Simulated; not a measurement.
Consider the ligand exchange at a B–O bond: `BOC[SiH2]Cl` + `N=C(O)Cl` → `BOC(=N)Cl` + `OC[SiH2]Cl`.

Isolated molecules relaxed with PBE0-D4/def2-TZVP; ΔE leaves out vibrations. CBS: MP2 limit from def2 TZ/QZ plus the TZ coupled-cluster correction, frozen cores. DFT in def2-TZVPP. One conformer a species, not always the lowest.

```json
{"level": "PBE-D4", "ΔE (kJ/mol)": "50.7", "difference from CCSD(T)/CBS": "4.2"}
{"level": "ωB97X-V", "ΔE (kJ/mol)": "47.9", "difference from CCSD(T)/CBS": "1.4"}
{"level": "B2PLYP", "ΔE (kJ/mol)": "50.3", "difference from CCSD(T)/CBS": "3.8"}
{"level": "r2SCAN", "ΔE (kJ/mol)": "52.1", "difference from CCSD(T)/CBS": "5.6"}
{"level": "PBE0", "ΔE (kJ/mol)": "50.4", "difference from CCSD(T)/CBS": "3.9"}
{"level": "HF/def2-TZVPP", "ΔE (kJ/mol)": "48.8", "difference from CCSD(T)/CBS": "2.3"}
{"level": "CCSD/def2-TZVPP", "ΔE (kJ/mol)": "46.9", "difference from CCSD(T)/CBS": "0.4"}
{"level": "CCSD(T)/def2-TZVPP", "ΔE (kJ/mol)": "47.0", "difference from CCSD(T)/CBS": "0.5"}
{"level": "SCS-MP2/def2-QZVPP", "ΔE (kJ/mol)": "47.8", "difference from CCSD(T)/CBS": "1.3"}
{"level": "MP2/CBS(def2)", "ΔE (kJ/mol)": "48.5", "difference from CCSD(T)/CBS": "2.0"}
{"level": "CCSD(T)/CBS", "ΔE (kJ/mol)": "46.5", "difference from CCSD(T)/CBS": "0"}
```

Largest T1 diagnostic among the species: 0.014.

CCSD(T)/CBS has its own doubt, a few kJ/mol and more with outer-core shells, so smaller differences from it don't rank the levels.

Wall times of runs on species here (6 to 11 atoms): PBE-D4/def2-TZVPP single point (4 runs), 1.8 to 5.5 s each on 2 to 4 threads; wB97X-V/def2-TZVPP single point (4 runs), 5.5 to 16 s each on 2 to 4 threads; PBE0-D4/def2-TZVP relaxation (4 runs), 20 to 73 s each on 2 to 4 threads; PBE0-D4/def2-TZVP vibrational analysis (3 runs), 58 s to 3.9 min each on 2 threads. They ran on various Arm Neoverse processors. The hosts were shared, and the program was a development build.
